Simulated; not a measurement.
Program: an electronic-structure code. Geometries: PBE0-D4/def2-TZVP. ΔE: electronic, gas phase. CBS: MP2 limit from def2 TZ/QZ plus the TZ coupled-cluster correction, frozen cores. DFT in def2-TZVPP. HSE06 is defined as in plane-wave codes. Each species was taken in one conformer, which may not be the lowest.

`C[S][AlH][OH]` + `C[SiH2]BS` → `C[SiH2][AlH][OH]` + `CSBS`  (redistribution)

`C[S][AlH][OH]`:

Z-matrix (Å, degrees):
```
C
S 1 1.823
H 1 1.090 2 111.8
H 1 1.089 2 108.8 3 120.5
H 1 1.089 2 108.7 3 -120.4
Al 2 2.172 1 100.3 3 -0.7
O 6 1.690 2 120.9 1 180.0
H 6 1.575 2 120.1 1 -0.1
H 7 0.955 6 125.0 2 -0.1
```

`C[SiH2]BS`:

Cartesian coordinates in Å:
```
C 1.005 -0.887 1.171
Si -0.403 -0.563 -0.030
B -0.015 0.972 -1.264
S -1.080 2.363 -1.461
H 1.186 -0.016 1.804
H 0.775 -1.736 1.818
H 1.928 -1.110 0.630
H -1.662 -0.295 0.729
H -0.642 -1.788 -0.852
H 0.968 1.033 -1.943
H -2.061 2.028 -0.601
```

`C[SiH2][AlH][OH]`:

```xyz
11

C    -1.601   -0.036    0.862
Si   -0.741   -0.006   -0.811
Al    1.702    0.060   -0.653
O     2.329   -0.018    0.928
H    -1.351    0.857    1.439
H    -1.284   -0.905    1.442
H    -2.686   -0.076    0.743
H    -1.146   -1.207   -1.604
H    -1.218    1.171   -1.600
H     2.730    0.164   -1.866
H     3.266   -0.005    1.119
```

`CSBS`:

```xyz
9

C    -1.267   -1.041   -0.209
S     0.179   -0.534    0.755
B     0.779    0.882   -0.130
S     2.220    1.804    0.387
H    -1.686   -1.920    0.280
H    -0.977   -1.301   -1.225
H    -2.013   -0.249   -0.223
H     0.229    1.270   -1.115
H     2.537    1.088    1.481
```

CCSD(T)/CBS gives +20.8 kJ/mol.

(1) Another level gave +21.2 kJ/mol. Which?
A. revPBE-D4/def2-TZVPP
B. ωB97M-V/def2-TZVPP
C. PBE-QIDH/def2-TZVPP
D. HSE06-D4/def2-TZVPP

(2) What do rigid-rotor, harmonic-oscillator terms from PBE0-D4/def2-TZVP frequencies (298.15 K, 1 bar) make of the CCSD(T)/CBS value? (Best estimate.)

Largest T1 diagnostic among the species: 0.014.

Answers

(1) B. ωB97M-V 21.2, revPBE-D4 8.0, PBE-QIDH 16.2, HSE06-D4 12.0 kJ/mol.

(2) The calculation gave: ΔZPE = -1.0 kJ/mol, ΔH = +20.2 kJ/mol, ΔS = 9 J/(mol·K), ΔG = +17.7 kJ/mol. Modes under 50 cm⁻¹ make the entropy rough.

From PBE to PBE0 (25 % exact exchange), in def2-TZVPP and without D4, ΔE moves by +3.9 kJ/mol. Leaving LDA and LC-ωPBE aside and taking each functional with its dispersion term where it has one, the values spread over 13.2 kJ/mol, from revPBE-D4 to ωB97M-V.

CCSD(T)/CBS has its own doubt, a few kJ/mol and more with outer-core shells, so smaller differences from it don't rank the levels.

Wall-clock times of runs on species here (9 to 11 atoms): revPBE-D4/def2-TZVPP single point (4 runs), 2.2 to 5.5 s each; PBE-D4/def2-TZVPP single point (4 runs), 2.6 to 7.5 s each; PBE0-D4/def2-TZVPP single point (4 runs), 3.1 to 5.5 s each; wB97M-V/def2-TZVPP single point (4 runs), 11 to 17 s each; PBE0-D4/def2-TZVP relaxation (4 runs), 24 s to 2.7 min each; CCSD(T)/def2-TZVPP single point (4 runs), 89 s to 4.4 min each. They ran on 2 threads of various AMD EPYC, Arm Neoverse and Intel Xeon processors. The hosts were shared, and the program was a development build.
